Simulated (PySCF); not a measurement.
## Electronic structure of Db⁶⁴⁺ (dubnium, charge +64) at the UHF level

Configuration: [Kr] 4d5, high-spin 6S determinant. Computed with PySCF 2.14 in an even-tempered Gaussian basis (18 s from 10 bohr⁻², ratio 2.5; 14 p from 14 bohr⁻², ratio 2.5; 8 d from 14 bohr⁻², ratio 2.5; 4 f from 59 bohr⁻², ratio 2.7; 3 g from 89 bohr⁻², ratio 2.7), with scalar relativity by spin-free X2C-1e.

| Property | Result |
| --- | --- |
| Total energy | -36099.967663 hartree |
| One-electron energy | -42047.5045 hartree |
| Hartree (Coulomb) energy | 6408.5213 hartree |
| Exchange energy | -460.9844 hartree |
| ⟨S²⟩ | 8.7500 |
| ⟨L²⟩ | 0.000 |
| Sum of ⟨r⟩ | 5.829 bohr |
| Sum of ⟨r²⟩ | 1.290 bohr² |

```tsv
shell	electrons	mean orbital energy (hartree)	rms radius, mean of both spins (bohr)
1s α	1	-6089.05931	0.0122
1s β	1	-6089.04337	0.0122
2s α	1	-1321.21602	0.0499
2s β	1	-1320.57453	0.0499
2p α	3	-1078.65499	0.0491
2p β	3	-1077.92126	0.0491
3s α	1	-450.10538	0.127
3s β	1	-449.79788	0.127
3p α	3	-383.16193	0.134
3p β	3	-382.80202	0.134
3d α	5	-332.60834	0.124
3d β	5	-331.87242	0.124
4s α	1	-209.46550	0.256
4s β	1	-207.70355	0.256
4p α	3	-184.81142	0.277
4p β	3	-182.77874	0.277
4d α	5	-164.53407	0.277
```

Spin-orbit coupling, which splits the p, d and f shells strongly at this Z, is absent. Spin-orbit coupling is strong in this species (close to jj coupling), so the high-spin LS determinant is a model state, not a physical level.

Densities and radii are taken from the X2C orbitals without a picture-change correction, which distorts them close to the nucleus.

Spin-orbit constants ζ (cm⁻¹) from the X2C one-electron operator on these orbitals: bare nucleus, nucleus screened by l(l+1)(2l+1)/3 electrons, and screened by the Breit-Pauli mean field of the electrons.

```csv
shell,bare,screened nucleus,mean field
2p,33830000,33180000,33040000
3p,8428000,8267000,8238000
3d,1209000,1094000,1072000
4p,2846000,2791000,2783000
4d,405200,366600,360300
```
